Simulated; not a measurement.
Start from `[SiH3]C[O][SbH2]` and change one atom or group to get `BOC[SiH3]`.

PBE0-D4/def2-TZVP geometries, multiplicity 1. Each molecule was computed in one conformer, which needn't be the lowest.

Elements past krypton have def2 core potentials.  Spin–orbit coupling is left out; it splits and shifts lone-pair levels of the heavy atoms by tenths of an eV.

```tsv
property	`[SiH3]C[O][SbH2]`
LUMO energy (PBE/def2-TZVPP) / eV	-2.03
size of the dipole moment (B3LYP/def2-TZVPP) / D	1.54
HOMO energy (ωB97M-V/def2-TZVPP) / eV	-9.39
HOMO–LUMO gap (PBE0/def2-TZVPP) / eV	5.95
size of the dipole moment (ωB97M-V/def2-TZVPP) / D	1.52
zero-point energy (PBE0-D4/def2-TZVP) / kJ/mol	182.7
```

Question: What does the change do to each property? (Best estimate.)

Answer: the program gave:
```csv
property,`BOC[SiH3]`,shift
LUMO energy (PBE/def2-TZVPP) / eV,-1.47,0.56
size of the dipole moment (B3LYP/def2-TZVPP) / D,1.48,-0.06
HOMO energy (ωB97M-V/def2-TZVPP) / eV,-10.82,-1.43
HOMO–LUMO gap (PBE0/def2-TZVPP) / eV,8.06,2.11
size of the dipole moment (ωB97M-V/def2-TZVPP) / D,1.49,-0.03
zero-point energy (PBE0-D4/def2-TZVP) / kJ/mol,206.1,23.4
```

With PBE0 the HOMO falls by 1.36 eV and the LUMO rises by 0.74 eV, so the gap widens by about 2.10 eV. PBE moves the HOMO by -1.39 eV and ωB97M-V by -1.43 eV. Dipoles are sizes alone; their direction can turn.

B3LYP here is the variant with VWN-RPA as its local correlation; programs differ in this.

Positive LUMOs are unbound, so they and the gaps depend on the basis.

Wall-clock times of runs on species here (11 atoms): PBE0-D4/def2-TZVPP single point (2 runs), 3.5 to 3.6 s each; B97M-V/def2-TZVPP single point (2 runs), 7 to 13 s each; wB97M-V/def2-TZVPP single point (2 runs), 14 to 15 s each; PBE0-D4/def2-TZVP relaxation (2 runs), 38 s to 2.2 min each; PBE0-D4/def2-TZVP vibrational analysis (2 runs), 2.3 to 2.8 min each. They ran on 2 to 4 threads of Arm Neoverse V1 (where recorded). Some hosts were shared, so the times are rough. The program was a development build.
